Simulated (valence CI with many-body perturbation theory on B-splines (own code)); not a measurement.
E1 line list for Cm LXXXIV

Calculated by configuration interaction combined with many-body perturbation theory (CI+MBPT): three valence electrons over a frozen Dirac-Fock core [Ne], radial functions for each j: 11 s, 11 p, 10 d, 8 f, 5 g, 2 h, with the one-electron correlation potential Σ1 (screened to all orders), the two-electron term Σ2, the three-electron term Σ3, Breit, model QED; selected single and double excitations, second order for the rest, scaled by the run's own slope (own B-spline code, finite nucleus).

The last digits are not significant, and no measured levels were compared; by estimate large intervals hold to a few tenths of a per cent, small ones and those within an open d or f shell to about a per cent.

Lines 51 to 100 of 585 in falling wavelength, among levels below 51744 × 10³ cm⁻¹, chosen from the strongest by gf and those to the six lowest levels. Wavelengths and rates use the calculated energies. Electric multipoles are in the length gauge with retardation, E1 and E2 with the static RPA response of the core. Weak lines are less certain than strong ones. Lines between different terms over intervals too small for the method are left out, as are lines whose strength nearly cancels. The highest levels of a list are the least certain.

Levels are named by their leading jj configuration (3d3/2^4 stands for four electrons in 3d with j = 3/2), which in mixed levels can hold well under half, so a name can repeat and another be missing. Letters in brackets count levels of one name in rising energy.

```tsv
λ vac (Å)	Upper	Lower	A (s⁻¹)	log gf	Branch %
32.89	(3s 3p1/2 3d3/2) J=3/2 [b]	(3s 3p1/2 3p3/2) J=3/2 [a]	3.68e+08	-3.62	0.0
24.06	(3p3/2 3d5/2^2) J=5/2 [a]	(3p3/2^2 3d5/2) J=3/2	2.75e+11	-0.84	1.1
23.30	(3s 3p3/2 3d5/2) J=3/2 [a]	(3s 3p3/2^2) J=3/2	3.58e+11	-0.93	8.0
23.12	(3d5/2^3) J=3/2	(3p3/2 3d5/2^2) J=3/2 [b]	6.29e+11	-0.70	18.0
23.10	(3d5/2^3) J=9/2	(3p3/2 3d5/2^2) J=7/2 [b]	1.41e+12	0.05	47.0
23.09	(3s 3d5/2^2) J=5/2	(3s 3p3/2 3d5/2) J=3/2 [b]	2.75e+11	-0.88	10.1
22.94	(3p1/2 3d5/2^2) J=9/2	(3s 3d3/2 3d5/2) J=7/2 [a]	3.13e+11	-0.61	17.6
22.93	(3p1/2 3d3/2 3d5/2) J=7/2 [b]	(3s 3d3/2^2) J=5/2	1.90e+11	-0.92	0.8
22.90	(3s 3d5/2^2) J=9/2	(3s 3p3/2 3d5/2) J=7/2 [b]	2.86e+11	-0.65	12.1
22.89	(3d3/2 3d5/2^2) J=7/2 [a]	(3p3/2 3d3/2 3d5/2) J=5/2 [c]	5.64e+11	-0.45	2.8
22.86	(3s 3p1/2 3d5/2) J=5/2 [a]	(3s 3p1/2 3p3/2) J=3/2 [b]	1.23e+09	-3.24	0.1
22.71	(3s 3d5/2^2) J=7/2	(3s 3p3/2 3d5/2) J=5/2 [b]	1.34e+12	-0.08	43.2
22.57	(3d3/2 3d5/2^2) J=9/2	(3p3/2 3d3/2 3d5/2) J=7/2 [c]	1.15e+12	-0.06	6.0
22.54	(3d3/2 3d5/2^2) J=7/2 [b]	(3p3/2 3d3/2 3d5/2) J=5/2 [d]	5.89e+11	-0.44	3.1
22.48	(3d5/2^3) J=5/2	(3p3/2 3d5/2^2) J=3/2 [b]	1.09e+12	-0.31	29.7
22.41	(3p3/2 3d5/2^2) J=11/2	(3p3/2^2 3d5/2) J=9/2	5.91e+11	-0.27	2.6
22.40	(3p1/2 3d3/2 3d5/2) J=5/2 [b]	(3s 3d3/2^2) J=3/2	2.79e+11	-0.90	1.1
22.39	(3d3/2 3d5/2^2) J=11/2	(3p3/2 3d3/2 3d5/2) J=9/2 [b]	1.44e+12	0.11	8.1
22.38	(3s 3d5/2^2) J=3/2	(3s 3p3/2 3d5/2) J=5/2 [b]	3.28e+11	-1.01	9.6
22.37	(3s 3d3/2 3d5/2) J=3/2 [b]	(3s 3p3/2 3d3/2) J=1/2 [b]	3.66e+11	-0.96	0.9
22.35	(3d5/2^3) J=3/2	(3p3/2 3d5/2^2) J=3/2 [a]	5.23e+11	-0.81	15.0
22.35	(3s 3d3/2 3d5/2) J=7/2 [b]	(3s 3p3/2 3d3/2) J=5/2 [c]	8.80e+11	-0.28	2.9
22.33	(3d5/2^3) J=3/2	(3p3/2 3d5/2^2) J=5/2 [b]	3.35e+11	-1.00	9.6
22.32	(3s 3d3/2 3d5/2) J=5/2 [b]	(3s 3p3/2 3d3/2) J=5/2 [c]	3.20e+11	-0.84	0.8
22.29	(3s 3d5/2^2) J=3/2	(3s 3p3/2 3d5/2) J=3/2 [b]	5.40e+11	-0.79	15.8
22.28	(3p1/2 3d3/2 3d5/2) J=7/2 [a]	(3p1/2 3p3/2 3d3/2) J=7/2	1.86e+11	-0.96	16.3
22.24	(3p1/2 3d5/2^2) J=7/2	(3p1/2 3p3/2 3d5/2) J=5/2 [b]	1.21e+12	-0.14	57.0
22.24	(3d3/2 3d5/2^2) J=5/2 [a]	(3p3/2 3d3/2 3d5/2) J=3/2 [b]	1.04e+12	-0.34	4.8
22.20	(3p3/2 3d5/2^2) J=7/2 [b]	(3p3/2^2 3d5/2) J=5/2 [b]	2.13e+12	0.10	8.2
22.18	(3p1/2 3d5/2^2) J=5/2	(3p1/2 3p3/2 3d5/2) J=3/2 [b]	3.54e+11	-0.80	16.6
22.14	(3d3/2 3d5/2^2) J=5/2 [b]	(3p3/2 3d3/2 3d5/2) J=3/2 [c]	5.89e+11	-0.59	3.0
22.11	(3p3/2 3d3/2 3d5/2) J=7/2 [b]	(3p3/2^2 3d3/2) J=7/2	5.44e+11	-0.50	1.3
22.06	(3p1/2 3d5/2^2) J=3/2	(3p1/2 3p3/2 3d5/2) J=1/2	3.58e+11	-0.98	15.3
22.04	(3d3/2^2 3d5/2) J=5/2 [a]	(3p3/2 3d3/2^2) J=5/2	3.43e+11	-0.82	0.9
22.03	(3s 3p1/2 3d5/2) J=3/2	(3s 3p1/2 3p3/2) J=1/2	8.02e+11	-0.63	36.2
22.01	(3d3/2 3d5/2^2) J=5/2 [a]	(3p3/2 3d3/2 3d5/2) J=5/2 [c]	2.83e+11	-0.91	1.3
21.96	(3s 3p1/2 3d5/2) J=5/2 [a]	(3s 3p1/2 3p3/2) J=5/2	3.19e+10	-1.86	2.9
21.95	(3p1/2 3p3/2 3d5/2) J=3/2 [a]	(3p1/2 3p3/2^2) J=3/2	4.91e+11	-0.85	3.2
21.93	(3p3/2 3d3/2 3d5/2) J=3/2 [a]	(3p3/2^2 3d3/2) J=3/2 [a]	3.75e+11	-0.97	0.9
21.92	(3d3/2 3d5/2^2) J=9/2	(3p3/2 3d3/2 3d5/2) J=7/2 [b]	1.23e+11	-1.05	0.6
21.91	(3p3/2 3d3/2 3d5/2) J=5/2 [b]	(3p3/2^2 3d3/2) J=3/2 [a]	5.53e+11	-0.62	1.3
21.89	(3s 3d3/2 3d5/2) J=1/2	(3s 3p3/2 3d3/2) J=1/2 [b]	9.19e+11	-0.88	2.2
21.87	(3d3/2 3d5/2^2) J=7/2 [a]	(3p3/2 3d3/2 3d5/2) J=5/2 [b]	3.08e+11	-0.75	1.5
21.82	(3d3/2 3d5/2^2) J=7/2 [a]	(3p3/2 3d3/2 3d5/2) J=5/2 [a]	1.80e+11	-0.99	0.9
21.81	(3p3/2 3d3/2 3d5/2) J=3/2 [c]	(3p3/2^2 3d3/2) J=3/2 [b]	7.42e+11	-0.67	1.7
21.80	(3p3/2 3d5/2^2) J=5/2 [b]	(3p3/2^2 3d5/2) J=3/2	6.80e+11	-0.54	2.6
21.74	(3s 3d3/2 3d5/2) J=5/2 [b]	(3s 3p3/2 3d3/2) J=3/2 [b]	5.66e+11	-0.62	1.5
21.74	(3d5/2^3) J=5/2	(3p3/2 3d5/2^2) J=5/2 [b]	1.29e+12	-0.26	35.2
21.73	(3d3/2^2 3d5/2) J=3/2	(3p3/2 3d3/2^2) J=1/2	3.50e+11	-1.00	0.9
21.72	(3d3/2 3d5/2^2) J=7/2 [b]	(3p3/2 3d3/2 3d5/2) J=9/2 [b]	2.57e+11	-0.84	1.3
```

Problem. How does gf follow from A for the line at 22.28 Å?

Solution. gf = 1.4992 × (2J+1)_upper × A / σ², with σ = 4488344 cm⁻¹ and 2J+1 = 8: gf = 0.111.

Time and hardware: the run behind this took 1.7 min of wall time on one thread of Arm Neoverse N1. The host was shared with other jobs.
